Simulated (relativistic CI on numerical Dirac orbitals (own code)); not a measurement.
**Hs¹⁷⁺: computed level list**

These numbers are calculated, not measured: Dirac-Coulomb-Breit CI, separate exchange-only KLI orbitals for each configuration, a model potential for QED, unscaled Slater integrals (own radial code, finite nucleus).

CI space (outside the closed core [Xe] 4f14 5d10): 5f⁵6s²6p⁶, 5f⁷6p⁶, 5f⁶6s6p⁶, 5f⁶6s²6p⁵, 5f⁷6s6p⁵, 5f³6s²6p⁶6d², 5f⁴6s²6p⁶7s, 5f⁴6s²6p⁶7p, 5f³6s²6p⁶7s², 5f⁴6s²6p⁶8s, 5f⁵6p⁶7s². Levels of other configurations are missing.

```csv
No.,Configuration,Term,J,E (eV),%,Next component (%),Lifetime (s),jj configuration (%)
1,5f⁶6s²6p⁵,⁶D°,3/2,0.0000,14,14 ⁴D°,,5f5/2^6 6p3/2^3 (88)
2,5f⁶6s²6p⁵,⁶D°,5/2,2.9991,21,18 ⁶F°,1.51e-03,5f5/2^5 5f7/2 6p3/2^3 (85)
3,5f⁶6s²6p⁵,⁶D°,1/2,3.7484,27,19 ⁸F°,6.30e-04,5f5/2^5 5f7/2 6p3/2^3 (86)
4,5f⁶6s²6p⁵,⁴F°,3/2,4.3017,22,18 ⁶P°,6.51e-04,5f5/2^5 5f7/2 6p3/2^3 (89)
5,5f⁶6s²6p⁵,⁸F°,7/2,4.7610,29,17 ⁶F°,5.72e-03,5f5/2^5 5f7/2 6p3/2^3 (47)
6,5f⁶6s²6p⁵,⁸F°,9/2,5.7024,29,16 ⁶F°,3.77e-02,5f5/2^5 5f7/2 6p3/2^3 (46)
7,5f⁶6s²6p⁵,⁶G°,13/2,6.2523,22,17 ⁴H°,,5f5/2^5 5f7/2 6p3/2^3 (71)
8,5f⁶6s²6p⁵,⁸F°,11/2,6.2709,23,15 ⁶G°,2.25e-01,5f5/2^5 5f7/2 6p3/2^3 (52)
9,5f⁶6s²6p⁵,⁶F°,1/2,6.3934,29,24 ⁴D°,1.29e-03,5f5/2^5 5f7/2 6p3/2^3 (64)
10,5f⁶6s²6p⁵,⁴F°,5/2,6.4409,19,15 ⁶G°,1.81e-03,5f5/2^5 5f7/2 6p3/2^3 (54)
11,5f⁶6s²6p⁵,⁶D°,3/2,6.6475,18,16 ⁸F°,1.18e-03,5f5/2^5 5f7/2 6p3/2^3 (45)
12,5f⁶6s²6p⁵,⁴I°,15/2,7.1017,22,20 ⁶H°,3.52e-01,5f5/2^5 5f7/2 6p3/2^3 (85)
13,5f⁶6s²6p⁵,⁴G°,11/2,7.2136,13,13 ⁴K°,6.27e-02,5f5/2^5 5f7/2 6p3/2^3 (82)
14,5f⁶6s²6p⁵,⁶G°,7/2,7.8177,20,17 ⁶F°,4.05e-03,5f5/2^5 5f7/2 6p3/2^3 (48)
15,5f⁶6s²6p⁵,⁴I°,9/2,7.9339,24,16 ²H°,2.01e-01,5f5/2^5 5f7/2 6p3/2^3 (88)
16,5f⁶6s²6p⁵,⁴F°,3/2,8.1788,22,16 ⁶G°,1.64e-03,5f5/2^5 5f7/2 6p3/2^3 (65)
17,5f⁶6s²6p⁵,⁸D°,5/2,8.2081,15,13 ⁶F°,4.52e-03,5f5/2^5 5f7/2 6p3/2^3 (54)
18,5f⁶6s²6p⁵,⁸D°,3/2,8.7009,19,11 ⁶F°,2.67e-04,5f5/2^4 5f7/2^2 6p3/2^3 (63)
19,5f⁶6s²6p⁵,⁸G°,13/2,8.8034,21,12 ⁶H°,3.05e-03,5f5/2^5 5f7/2 6p3/2^3 (47)
20,5f⁶6s²6p⁵,⁴G°,7/2,8.9442,14,14 ⁶G°,3.68e-03,5f5/2^5 5f7/2 6p3/2^3 (56)
21,5f⁶6s²6p⁵,⁴G°,9/2,8.9835,17,16 ⁶F°,6.42e-03,5f5/2^5 5f7/2 6p3/2^3 (56)
22,5f⁶6s²6p⁵,⁶G°,9/2,9.0714,23,15 ⁸G°,6.09e-03,5f5/2^5 5f7/2 6p3/2^3 (42)
23,5f⁶6s²6p⁵,⁴G°,5/2,9.2538,20,13 ⁴F°,3.71e-03,5f5/2^5 5f7/2 6p3/2^3 (70)
24,5f⁶6s²6p⁵,⁴F°,7/2,9.4750,14,12 ⁴D°,5.81e-04,5f5/2^5 5f7/2 6p3/2^3 (46)
25,5f⁶6s²6p⁵,⁶G°,11/2,9.4951,23,21 ⁸G°,5.73e-03,5f5/2^4 5f7/2^2 6p3/2^3 (42)
26,5f⁶6s²6p⁵,⁴D°,1/2,9.5994,40,18 ²P°,3.54e-04,5f5/2^4 5f7/2^2 6p3/2^3 (64)
27,5f⁶6s²6p⁵,⁶G°,13/2,9.7272,21,18 ⁸F°,1.63e-03,5f5/2^4 5f7/2^2 6p3/2^3 (55)
28,5f⁶6s²6p⁵,⁸F°,9/2,9.8642,17,12 ⁴H°,8.17e-04,5f5/2^5 5f7/2 6p3/2^3 (44)
29,5f⁶6s²6p⁵,⁴H°,7/2,9.9704,18,12 ⁴G°,3.67e-03,5f5/2^5 5f7/2 6p3/2^3 (66)
30,5f⁶6s²6p⁵,⁸F°,11/2,10.1720,16,11 ⁴I°,1.08e-03,5f5/2^4 5f7/2^2 6p3/2^3 (47)
31,5f⁶6s²6p⁵,⁸G°,15/2,10.3285,25,20 ⁶H°,1.28e-03,5f5/2^4 5f7/2^2 6p3/2^3 (78)
32,5f⁶6s²6p⁵,⁸F°,5/2,10.5154,14,11 ⁶D°,4.26e-04,5f5/2^4 5f7/2^2 6p3/2^3 (52)
33,5f⁶6s²6p⁵,⁴K°,11/2,10.5960,14,13 ⁶L°,9.02e-04,5f5/2^4 5f7/2^2 6p3/2^3 (69)
34,5f⁶6s²6p⁵,⁴F°,3/2,10.6391,24,21 ⁶F°,3.74e-04,5f5/2^4 5f7/2^2 6p3/2^3 (68)
35,5f⁶6s²6p⁵,⁴F°,5/2,10.7300,17,12 ⁶F°,3.64e-04,5f5/2^4 5f7/2^2 6p3/2^3 (64)
36,5f⁶6s²6p⁵,⁶D°,1/2,11.3544,34,28 ⁴P°,3.12e-04,5f5/2^4 5f7/2^2 6p3/2^3 (70)
37,5f⁶6s²6p⁵,⁸D°,3/2,11.4521,20,14 ⁶G°,5.11e-04,5f5/2^4 5f7/2^2 6p3/2^3 (71)
38,5f⁶6s²6p⁵,⁶L°,15/2,11.5328,18,17 ⁴K°,1.02e-03,5f5/2^4 5f7/2^2 6p3/2^3 (89)
39,5f⁶6s²6p⁵,⁴L°,17/2,11.5631,20,17 ⁶M°,1.34e-03,5f5/2^4 5f7/2^2 6p3/2^3 (93)
40,5f⁶6s²6p⁵,⁴H°,7/2,11.6390,13,13 ⁶F°,6.96e-04,5f5/2^4 5f7/2^2 6p3/2^3 (52)
41,5f⁶6s²6p⁵,⁶G°,3/2,11.6443,21,14 ⁴F°,2.93e-04,5f5/2^4 5f7/2^2 6p3/2^3 (64)
42,5f⁶6s²6p⁵,⁴K°,13/2,11.7387,18,15 ⁶L°,1.09e-03,5f5/2^4 5f7/2^2 6p3/2^3 (71)
43,5f⁶6s²6p⁵,⁶K°,9/2,11.7475,25,16 ⁴F°,1.06e-03,5f5/2^4 5f7/2^2 6p3/2^3 (82)
44,5f⁶6s²6p⁵,⁶F°,7/2,11.7858,20,17 ⁶D°,8.89e-04,5f5/2^4 5f7/2^2 6p3/2^3 (71)
45,5f⁶6s²6p⁵,⁶F°,5/2,11.7978,20,18 ⁶G°,6.76e-04,5f5/2^4 5f7/2^2 6p3/2^3 (68)
46,5f⁶6s²6p⁵,⁶F°,9/2,12.2067,18,12 ⁶G°,1.59e-03,5f5/2^4 5f7/2^2 6p3/2^3 (75)
47,5f⁶6s²6p⁵,⁶K°,11/2,12.2913,27,17 ⁴I°,8.04e-04,5f5/2^4 5f7/2^2 6p3/2^3 (84)
48,5f⁶6s²6p⁵,⁶G°,7/2,12.3859,21,12 ⁴H°,7.00e-04,5f5/2^4 5f7/2^2 6p3/2^3 (68)
49,5f⁶6s²6p⁵,⁶G°,11/2,12.4203,14,12 ⁶H°,6.54e-04,5f5/2^4 5f7/2^2 6p3/2^3 (76)
50,5f⁶6s²6p⁵,⁴G°,5/2,12.5176,19,15 ⁶H°,6.90e-04,5f5/2^4 5f7/2^2 6p3/2^3 (61)
51,5f⁶6s²6p⁵,⁴H°,9/2,12.5288,12,11 ⁶I°,6.83e-04,5f5/2^4 5f7/2^2 6p3/2^3 (71)
52,5f⁶6s²6p⁵,⁴M°,21/2,12.6157,26,22 ⁶L°,,5f5/2^4 5f7/2^2 6p3/2^3 (86)
53,5f⁶6s²6p⁵,⁶H°,13/2,12.6605,19,17 ⁴I°,7.78e-04,5f5/2^4 5f7/2^2 6p3/2^3 (79)
54,5f⁶6s²6p⁵,⁴K°,17/2,12.6647,22,18 ²L°,9.50e-03,5f5/2^4 5f7/2^2 6p3/2^3 (83)
55,5f⁶6s²6p⁵,⁶L°,19/2,12.7085,23,20 ⁶M°,4.03e-02,5f5/2^4 5f7/2^2 6p3/2^3 (78)
56,5f⁶6s²6p⁵,⁶F°,5/2,12.7379,19,14 ⁴D°,9.42e-04,5f5/2^4 5f7/2^2 6p3/2^3 (71)
57,5f⁶6s²6p⁵,⁴H°,11/2,12.7715,17,15 ⁶I°,1.37e-03,5f5/2^4 5f7/2^2 6p3/2^3 (70)
58,5f⁶6s²6p⁵,⁶P°,7/2,12.8001,14,12 ⁴G°,4.72e-04,5f5/2^4 5f7/2^2 6p3/2^3 (70)
59,5f⁶6s²6p⁵,⁴N°,23/2,12.8638,36,23 ⁶M°,1.04e+01,5f5/2^4 5f7/2^2 6p3/2^3 (92)
60,5f⁶6s²6p⁵,²K°,13/2,12.8816,16,14 ⁸G°,9.64e-04,5f5/2^4 5f7/2^2 6p3/2^3 (60)
61,5f⁶6s²6p⁵,⁴I°,9/2,12.8886,14,11 ⁴H°,7.62e-04,5f5/2^4 5f7/2^2 6p3/2^3 (64)
62,5f⁶6s²6p⁵,⁴G°,9/2,12.9085,13,12 ⁴I°,6.96e-04,5f5/2^4 5f7/2^2 6p3/2^3 (56)
63,5f⁶6s²6p⁵,⁶H°,7/2,13.0008,15,15 ⁶G°,1.22e-03,5f5/2^4 5f7/2^2 6p3/2^3 (79)
64,5f⁶6s²6p⁵,⁶K°,15/2,13.0459,21,12 ⁴K°,4.47e-03,5f5/2^4 5f7/2^2 6p3/2^3 (76)
65,5f⁶6s²6p⁵,⁴D°,3/2,13.0490,16,15 ⁶G°,7.33e-04,5f5/2^4 5f7/2^2 6p3/2^3 (81)
66,5f⁶6s²6p⁵,⁴L°,19/2,13.1973,24,17 ²M°,8.26e-01,5f5/2^4 5f7/2^2 6p3/2^3 (89)
67,5f⁶6s²6p⁵,⁶H°,13/2,13.2183,15,13 ⁴L°,7.67e-04,5f5/2^4 5f7/2^2 6p3/2^3 (73)
68,5f⁶6s²6p⁵,⁴D°,1/2,13.2870,40,37 ⁶F°,6.47e-04,5f5/2^4 5f7/2^2 6p3/2^3 (89)
69,5f⁶6s²6p⁵,⁴H°,7/2,13.3036,25,15 ⁴G°,9.23e-04,5f5/2^4 5f7/2^2 6p3/2^3 (76)
70,5f⁶6s²6p⁵,⁴H°,13/2,13.3639,12,11 ²I°,7.63e-04,5f5/2^4 5f7/2^2 6p3/2^3 (75)
```

Energies count from the lowest computed level; ° marks odd parity; lifetimes are radiative, by E1, M1, E2, M2 decay to levels of this space only; some are left blank where a channel outside the calculation adds to the decay or the decay crosses a small, uncertain gap. Filled j subshells are mostly left out of the jj labels.

The mean weight of the leading LS term, summed over parents, in these 70 levels is 20 %, and that of the leading jj configuration (from the same eigenvectors) 68 %, so jj coupling describes them better and the LS labels are nominal.

At this charge energies of transitions that change n are usually good to better than 1 %, and those within a shell (Δn = 0) to a few per cent. Terms inside the open d or f shell come out 10 to 20 % too wide with unscaled integrals. The computed lowest level isn't the tabulated ground level, which NIST ASD gives as 5f5 6H°5/2.

LS names give the leading component of a level, which can be under half, so a name can repeat, a term be missing and a line seem to break the LS rules.

Run time: the calculation behind this took 20 s of wall time on one thread (processor not recorded).
